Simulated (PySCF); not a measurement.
# Electron correlation in U⁶⁰⁺ (uranium, charge +60)

Starting occupation: [Ar] 3d10 4s2 4p2, 4p1/2 with m_j = -1/2, +1/2. All numbers are calculated (PySCF 2.14, X2C-1e with screened-nucleus spin-orbit coupling, Gaussian nucleus, in an even-tempered Gaussian basis (16 s from 11 bohr⁻², ratio 2.8; 14 p from 14 bohr⁻², ratio 2.8; 8 d from 24 bohr⁻², ratio 2.8; 4 f from 57 bohr⁻², ratio 3)). Frozen: [Ne]; 22 electrons correlated; the 78 highest virtual spinors left out.

MP2 pair energies summed by pair of shells (mhartree):

```csv
pair,energy,share (%)
3d3/2-3d5/2,-187.00,19.7
3d5/2-3d5/2,-133.62,14.1
3d5/2-3p3/2,-67.65,7.1
3d3/2-3d3/2,-57.03,6.0
3d3/2-3p3/2,-46.12,4.9
3d5/2-4p1/2,-45.77,4.8
3d5/2-4s1/2,-43.22,4.6
4p1/2-4s1/2,-37.38,3.9
4s1/2-4s1/2,-30.44,3.2
3d3/2-4p1/2,-28.82,3.0
4p1/2-4p1/2,-27.63,2.9
3p3/2-3p3/2,-26.52,2.8
3d3/2-4s1/2,-26.41,2.8
3d5/2-3p1/2,-24.43,2.6
3d5/2-3s1/2,-24.01,2.5
3p1/2-3p3/2,-22.56,2.4
3p3/2-4p1/2,-19.81,2.1
3p3/2-4s1/2,-19.12,2.0
3d3/2-3p1/2,-16.31,1.7
3d3/2-3s1/2,-16.30,1.7
3p3/2-3s1/2,-13.07,1.4
3p1/2-3s1/2,-6.33,0.7
3p1/2-3p1/2,-5.51,0.6
3p1/2-4s1/2,-5.38,0.6
3p1/2-4p1/2,-4.91,0.5
3s1/2-4p1/2,-4.43,0.5
3s1/2-3s1/2,-3.90,0.4
3s1/2-4s1/2,-3.55,0.4
```

Total MP2 correlation energy: -947.24 mhartree.

At this charge the one-electron X2C treatment keeps the bare 1/r₁₂, with no two-electron picture change or Breit term. The effect here is smaller than on the frozen 1s shell.

Run time: the PySCF run behind this took 1.6 s on one thread of Intel Xeon 6975P-C. The host was shared with other jobs, which can slow a run. Work shared with other runs, such as the integrals, isn't counted.
